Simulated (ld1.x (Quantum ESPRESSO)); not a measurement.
**What one change does to a pseudopotential (Cm, RRKJ)**

ld1.x (Quantum ESPRESSO) 7.5 input, shortened:

```
&input
   title='Cm', zed=96., rel=1, dft='PZ', iswitch=3,
   config='[Rn] 5f7 6d1 7s0 7p0'
 /
 &inputp
   pseudotype=2, tm=.false., rho0=0.005, lloc=0,
   nlcc=.true., rcore=0.75
 /
4
6P  2  1   6.00   0.00  2.40  2.40  0.0
6D  3  2   1.00   0.00  2.70  2.70  0.0
5F  4  3   7.00   0.00  1.25  1.25  0.0
7S  1  0   0.00   0.00  2.25  2.25  0.0
 &test
   configts(1)='5f7 6p6 6d1 7s0 7p0'
 /
```

Change: wave 7s (bound): rc 2.25 bohr becomes 7s (bound): rc 3.08 bohr.

Cutoffs: the cutoffs (Ry, on a coarse ladder) from which the occupation-weighted sum of valence levels, in a spherical-Bessel basis at the reference potential, stays within 10 and 1 mRy of its value at 400 Ry; they do not see the model core or the augmentation charge, which bear on the density cutoff. Errors are all-electron minus pseudo energies relative to the spin-unpolarised reference configuration.

Predict the effect on cutoff, ghosts and configuration errors.

The potential gets neither clearly harder nor softer (120 Ry and 140 Ry → 120 Ry and 140 Ry); the bound ghost in s disappears; of the 9 tests that both files solve, the error grows in 3 and shrinks in 3 by more than 15 % and 0.3 meV (median size 119.9 → 250.8 meV).

| quantity | base | changed |
| --- | --- | --- |
| cutoff, loose | 120 Ry | 120 Ry |
| cutoff, tight | 140 Ry | 140 Ry |
| bound ghosts | s (extra level of the local part) | none |
| error for 5f7 6p6 6d1 7s2 7p0, meV [ΔE -20.53 eV] | +57 | +2.4 |
| error for 5f7 6p6 6d1 7s1 7p0, meV [ΔE -13.15 eV] | +17 | +2.4 |
| error for 5f7 6p6 6d0 7s0 7p0, meV [ΔE 18.99 eV] | -25 | -30 |
| error for 5f7 6p6 6d1 7s1.5 7p0, meV [ΔE -17.53 eV] | +35 | +2.2 |
| error for 5f7 6p6 6d1 7s1 7p1, meV [ΔE -16.87 eV] | -120 | -251 |
| error for 5f7 6p5 6d1 7s2 7p0, meV [ΔE 10.26 eV] | -131 | -285 |
| error for 5f8 6p6 6d0 7s1 7p0, meV [ΔE -17.21 eV] | -325 | -346 |
| error for 5f7 6p6 6d1 7s0 7p0 (spin-polarised), meV [ΔE -7.01 eV] | +335 | +332 |
| error for 5f7 6p6 6d1 7s2 7p0 (spin-polarised), meV [ΔE -27.28 eV] | +407 | +351 |

 A true bound ghost makes a file unfit for plane-wave use even where its test errors are small: the radial tests pick states by their node count and pass the ghost by.

Time and hardware: of two timed runs behind this, the shorter took 4 s of wall time and the longer 5.9 s, on one thread (processor not recorded).
